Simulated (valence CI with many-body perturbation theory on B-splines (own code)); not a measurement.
The numbers below are computed, except where a source is named.
## A CI+MBPT run for Rn LVI

The program does CI of the valence electrons with many-body perturbation theory for a frozen closed Dirac-Fock core.

Command, and the settings that its task file holds:

```sh
python run_cv.py task.json out
```

```
atom Rn  Z=86  mass_number=222  rms_radius_fm=5.6915
core [Ar] 3d10
valence 4s2 4p2
avg = 1
basis = S
breit = 1
cap = 10000
capref = 1200
cscale = 1
de = 0.0
dress = 0
eps = 2e-08
extrap = 1
h = 0.27
hh = 1
l2 = 3
lcore = 6
maxit = 60
n2 = 5
natural = 1
nlev = 20
nno = [3, 3, 3, 2, 1]
nroot = 26
nsp = [3, 3, 2, 1, 0]
pt2 = 1
qed = 1
rpa = 1
s1 = 1
s2 = 1
s3 = 1
screen = 1
tol = 2e-05
whole = 1
```

Task: What became of the run, and why?

Result: It gave no result: the electrons of core and valence do not add up to the charge. The program said: "core and valence hold 32 electrons, the ion has 31".
